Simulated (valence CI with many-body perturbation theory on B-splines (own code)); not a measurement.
# Energy levels of Hs75+

Computed by configuration interaction combined with many-body perturbation theory (CI+MBPT): five valence electrons over a frozen Dirac-Fock core [Ar] 3d10, a basis of 11 s, 11 p, 10 d, 8 f, 5 g, 2 h functions for each j, with the one-electron correlation potential Σ1, the two-electron term Σ2, the three-electron term Σ3, Breit, model QED; selected CI, second order for the rest, scaled by the run's own slope (own B-spline code, finite nucleus).

No measured spectrum was set against this ion. As an estimate, large intervals hold to a few tenths of a per cent, small ones and those within an open d or f shell to about a per cent. Among the levels kept, up to 2200 cm⁻¹ of a level comes from second order outside the variational space, and about a tenth of that is noise between levels of different J, which matters for small intervals.

Levels 46 to 90 of 195, with energies above the lowest level, (4s^2 4p1/2^2 4p3/2) J=3/2. "Leading %" is the weight of the configuration and term that name the level; weights of strongly mixed levels are sums over their largest components and can fall short, so below about 35 % the name and the second component can differ from the true leading terms, or belong to a minority configuration. In the jj column 3d3/2^4 stands for four electrons in 3d with j = 3/2.

```
No.  Configuration  Term     J  E (× 10³ cm⁻¹)  Leading %                      Leading jj     Second component      g
 46     4s2 4p 4d2   2D°   5/2           11867         21   4s^2 4p1/2 4d3/2 4d5/2 (87 %)  18 % 4s2 4p 4d2 4F°  1.030
 47     4s2 4p 4d2   2H°   9/2           11872         44   4s^2 4p1/2 4d3/2 4d5/2 (76 %)  23 % 4s2 4p 4d2 2G°  0.991
 48     4s2 4p 4d2   4D°   3/2           11911         40   4s^2 4p1/2 4d3/2 4d5/2 (94 %)  18 % 4s2 4p 4d2 2D°  1.126
 49     4s2 4p 4d2   4P°   1/2           11932         49   4s^2 4p1/2 4d3/2 4d5/2 (99 %)  28 % 4s2 4p 4d2 4D°  1.774
 50     4s2 4p2 4f   4G°   5/2           12056         39   4s^2 4p1/2 4p3/2 4f5/2 (84 %)  24 % 4s2 4p2 4f 2D°  0.925
 51     4s2 4p2 4f   2G°   7/2           12057         44   4s^2 4p1/2 4p3/2 4f5/2 (84 %)  38 % 4s2 4p2 4f 4G°  0.941
 52     4s2 4p2 4f   2G°   7/2           12070         19   4s^2 4p1/2 4p3/2 4f5/2 (52 %)  16 % 4s2 4p 4d2 2F°  1.072
 53     4s2 4p2 4f   4F°   3/2           12076         68   4s^2 4p1/2 4p3/2 4f5/2 (96 %)  14 % 4s2 4p2 4f 2D°  0.580
 54     4s2 4p2 4f   2F°   5/2           12092         34   4s^2 4p1/2 4p3/2 4f5/2 (58 %)   9 % 4s2 4p2 4f 4F°  1.014
 55     4s2 4p2 4f   2D°   3/2           12164         40   4s^2 4p1/2 4p3/2 4f5/2 (72 %)  16 % 4s2 4p2 4f 4D°  1.004
 56     4s2 4p2 4f   2H°   9/2           12195         40   4s^2 4p1/2 4p3/2 4f5/2 (73 %)  19 % 4s2 4p2 4f 4G°  1.013
 57     4s2 4p2 4f   2F°   5/2           12215         23   4s^2 4p1/2 4d3/2 4d5/2 (50 %)  11 % 4s2 4p 4d2 4F°  1.084
 58     4s2 4p 4d2   2P°   3/2           12220         22   4s^2 4p1/2 4d3/2 4d5/2 (77 %)  14 % 4s2 4p 4d2 4D°  1.288
 59     4s2 4p2 4f   2P°   1/2           12227         64   4s^2 4p1/2 4p3/2 4f5/2 (99 %)  35 % 4s2 4p2 4f 4D°  0.428
 60     4s 4p2 4d2    4F   3/2           12260         44       4s 4p1/2^2 4d3/2^2 (99 %)   23 % 4s 4p2 4d2 6G  0.504
 61     4s2 4p 4d2   2F°   7/2           12293         18   4s^2 4p1/2 4d3/2 4d5/2 (42 %)  16 % 4s2 4p2 4f 4D°  1.129
 62     4s 4p2 4d2    4F   5/2           12337         22       4s 4p1/2^2 4d3/2^2 (99 %)   10 % 4s 4p2 4d2 2F  1.042
 63        4s2 4p3   2P°   3/2           12372         43             4s^2 4p3/2^3 (85 %)     24 % 4s2 4p3 2D°  1.268
 64     4s2 4p2 4f   4F°   9/2           12437         45   4s^2 4p1/2 4p3/2 4f7/2 (98 %)  37 % 4s2 4p2 4f 4G°  1.225
 65     4s 4p2 4d2    4P   1/2           12439         43       4s 4p1/2^2 4d3/2^2 (99 %)   18 % 4s 4p2 4d2 6D  2.134
 66     4s2 4p2 4f   2G°   7/2           12458         41   4s^2 4p1/2 4p3/2 4f7/2 (86 %)  29 % 4s2 4p2 4f 4D°  1.123
 67     4s2 4p2 4f   2D°   5/2           12465         46   4s^2 4p1/2 4p3/2 4f7/2 (98 %)  32 % 4s2 4p2 4f 4D°  1.194
 68     4s2 4p2 4f   2H°  11/2           12494         65  4s^2 4p1/2 4p3/2 4f7/2 (100 %)  34 % 4s2 4p2 4f 4G°  1.141
 69     4s2 4p2 4f   2F°   7/2           12496         71   4s^2 4p1/2 4p3/2 4f7/2 (93 %)   8 % 4s2 4p2 4f 2G°  1.141
 70     4s2 4p2 4f   2G°   9/2           12508         68   4s^2 4p1/2 4p3/2 4f7/2 (92 %)  11 % 4s2 4p2 4f 4F°  1.111
 71     4s2 4p2 4f   2F°   5/2           12580         49   4s^2 4p1/2 4p3/2 4f7/2 (97 %)  33 % 4s2 4p2 4f 2D°  0.986
 72     4s2 4p2 4f   2P°   3/2           12596         53   4s^2 4p1/2 4p3/2 4f7/2 (96 %)  36 % 4s2 4p2 4f 2D°  1.118
 73     4s2 4p 4d2   4D°   7/2           13188         37       4s^2 4p1/2 4d5/2^2 (94 %)  27 % 4s2 4p 4d2 2F°  1.233
 74     4s2 4p 4d2   2G°   9/2           13210         35       4s^2 4p1/2 4d5/2^2 (96 %)  25 % 4s2 4p 4d2 4G°  1.119
 75     4s2 4p 4d2   2P°   3/2           13223         29       4s^2 4p1/2 4d5/2^2 (97 %)  24 % 4s2 4p 4d2 2D°  1.296
 76     4s2 4p 4d2   2F°   5/2           13237         39       4s^2 4p1/2 4d5/2^2 (98 %)  28 % 4s2 4p 4d2 2D°  1.080
 77     4s2 4p 4d2   2P°   1/2           13350         69       4s^2 4p1/2 4d5/2^2 (98 %)  21 % 4s2 4p 4d2 4D°  0.648
 78     4s 4p2 4d2    4F   7/2           13459         22   4s 4p1/2^2 4d3/2 4d5/2 (84 %)   11 % 4s 4p2 4d2 6F  1.169
 79     4s 4p2 4d2    4F   5/2           13482         21   4s 4p1/2^2 4d3/2 4d5/2 (87 %)   11 % 4s 4p2 4d2 6G  1.178
 80     4s 4p2 4d2    2G   9/2           13505         18   4s 4p1/2^2 4d3/2 4d5/2 (70 %)   10 % 4s 4p2 4d2 4F  1.146
 81     4s 4p2 4d2    4P   3/2           13525         27   4s 4p1/2^2 4d3/2 4d5/2 (95 %)   21 % 4s 4p2 4d2 6D  1.506
 82     4s 4p2 4d2    2G   7/2           13581         16   4s 4p1/2^2 4d3/2 4d5/2 (78 %)   14 % 4s 4p2 4d2 4H  0.962
 83     4s 4p2 4d2    2F   5/2           13615         24   4s 4p1/2^2 4d3/2 4d5/2 (90 %)   11 % 4s 4p2 4d2 4G  1.074
 84     4s 4p2 4d2    2P   3/2           13629          9   4s 4p1/2^2 4d3/2 4d5/2 (58 %)     9 % 4s 4p3 4f 4D  1.048
 85      4s 4p3 4f    4F   5/2           13670         20   4s 4p1/2^2 4p3/2 4f5/2 (83 %)    16 % 4s 4p3 4f 6F  1.050
 86      4s 4p3 4f    4F   7/2           13673         18   4s 4p1/2^2 4p3/2 4f5/2 (83 %)    12 % 4s 4p3 4f 2F  1.128
 87      4s 4p3 4f    4D   1/2           13701         45   4s 4p1/2^2 4p3/2 4f5/2 (75 %)    19 % 4s 4p3 4f 6F  0.284
 88     4s 4p2 4d2    2P   1/2           13704         17   4s 4p1/2^2 4d3/2 4d5/2 (75 %)   16 % 4s 4p2 4d2 4D  0.965
 89      4s 4p3 4f    4D   3/2           13709         20   4s 4p1/2^2 4p3/2 4f5/2 (54 %)    13 % 4s 4p3 4f 6F  1.023
 90      4s 4p3 4f    4G   9/2           13789         18   4s 4p1/2^2 4p3/2 4f5/2 (64 %)    12 % 4s 4p3 4f 6F  1.177
```

Where two levels of one J and parity lie close, their mixing, g and order are uncertain.

Time and hardware: the run behind this needed 9.1 min on one thread of Arm Neoverse N1. The host was shared with other jobs, which can slow a run.
